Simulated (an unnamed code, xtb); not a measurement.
## C4H9BF2S: 8 structures ranked

8 gas-phase structures of C4H9BF2S, from a drawn sample of its isomers (lower ones may exist). Each was relaxed with GFN2-xTB; where two conformers were screened, the lower at r2SCAN-D4/def2-SVP is listed:

A. `CC(C)(CS)B(F)F`, a singlet
B. `CSC[C@H](C)B(F)F`, a singlet
C. `C[C@H](S)CCB(F)F`, a singlet
D. a singlet given by its coordinates
E. a singlet given by its coordinates
F. `C[C@H](CCS)B(F)F`, a singlet
G. `CS[C@H](C)CB(F)F`, a singlet
H. `CC[C@H](SC)B(F)F`, a singlet

D (Å):

```tsv
atom	x (Å)	y (Å)	z (Å)
C	-1.5286	-1.9000	1.8103
C	0.1929	-0.0309	0.5771
C	0.3456	1.4333	0.2131
C	0.5801	-0.9795	-0.5607
B	-0.8447	-1.2918	-1.2423
F	-1.3644	-2.5216	-1.2482
F	-1.3773	-0.4823	-2.1544
S	-1.6183	-0.3827	0.8136
H	-2.5515	-2.1696	2.0527
H	-0.9743	-1.6907	2.7204
H	-1.0634	-2.6978	1.2411
H	0.6923	-0.2481	1.5233
H	-0.1833	1.6441	-0.7134
H	1.3988	1.6713	0.0779
H	-0.0602	2.0674	0.9981
H	1.0441	-1.8857	-0.1716
H	1.2965	-0.5092	-1.2334
```

Close contacts (Å): C1–S8 1.82, C2–C3 1.52, C2–C4 1.53, C2–S8 1.86, C4–B5 1.61, B5–F6 1.34, B5–F7 1.33, B5–S8 2.38, C1–H9 1.09, C1–H10 1.09, C1–H11 1.08, C2–H12 1.09, C3–H13 1.09, C3–H14 1.09, C3–H15 1.09, C4–H16 1.09, C4–H17 1.09.

E (Å):

```tsv
atom	x (Å)	y (Å)	z (Å)
C	-0.1966	-0.0330	-2.2192
C	-0.6734	-0.5712	0.4948
C	0.4749	0.3162	0.9808
C	0.6845	0.2110	2.4922
B	0.0108	1.7693	0.4429
F	-0.8657	2.5168	1.1009
F	0.7144	2.4388	-0.4693
S	-1.4114	0.3370	-0.9172
H	-0.6038	0.3666	-3.1420
H	0.7517	0.4453	-1.9982
H	-0.0845	-1.1101	-2.2988
H	-0.3915	-1.5749	0.1813
H	-1.4667	-0.6292	1.2387
H	1.4004	0.0094	0.4832
H	0.8863	-0.8192	2.7803
H	-0.2002	0.5568	3.0212
H	1.5266	0.8277	2.7959
```

Close contacts (Å): C1–S8 1.82, C2–C3 1.53, C2–S8 1.83, C3–C4 1.53, C3–B5 1.62, B5–F6 1.33, B5–F7 1.33, B5–S8 2.43, C1–H9 1.08, C1–H10 1.08, C1–H11 1.09, C2–H12 1.09, C2–H13 1.09, C3–H14 1.09, C4–H15 1.09, C4–H16 1.09, C4–H17 1.09.

**Question.** Make a reasoned guess at their ranking by r2SCAN-D4/def2-SVP single-point energy.

**Answer.** Calculated order at r2SCAN-D4/def2-SVP: C (0.000), A (0.046), G (0.075), H (0.093), F (0.130), D (0.153), E (0.239), B (0.246) eV. Less than 1 kcal/mol parts A and G; G and H; H and F; F and D; E and B, so the order within those pairs means little.

Energies above the lowest of each column, in eV; the last columns are at B3LYP/def2-SVP geometries and were run for some of them only (a dash: not run or not comparable):

```
structure  GFN2-xTB  HF/STO-3G  r2SCAN-D4/def2-SVP  B3LYP/def2-SVP  CCSD(T)/def2-SVP + ΔMP2/def2-TZVPP
        C     0.000      0.175               0.000           0.000                               0.000
        A     0.106      0.231               0.046           0.094                               0.015
        G     0.167      0.000               0.075           0.064                               0.044
        H     0.213      0.125               0.093           0.092                               0.122
        F     0.151      0.245               0.130           0.114                               0.132
        D     0.149      0.143               0.153               –                                   –
        E     0.235      0.133               0.239           0.143                                   –
        B     0.223      0.113               0.246               –                                   –
```

CCSD(T)/def2-SVP + ΔMP2/def2-TZVPP puts C lowest of those it was run on, with A within 1 kcal/mol; HF/STO-3G picks G. Flexible structures stand in one conformer each, not always the lowest. Frequencies (GFN2-xTB) were run for A, C, F, G, H alone. ΔMP2 is the change of the MP2 energy from the smaller to the larger basis.

Over these structures GFN2-xTB departs from r2SCAN-D4/def2-SVP by 0.044 eV on average once a common shift is removed. The r2SCAN-D4/def2-SVP energy: about 2.5 s on a shared host (unnamed code, xtb 6.7.1).

Hardware used for the timed runs behind this: 4 threads of Arm Neoverse V1. The machines were shared, and the unnamed code was a development build.
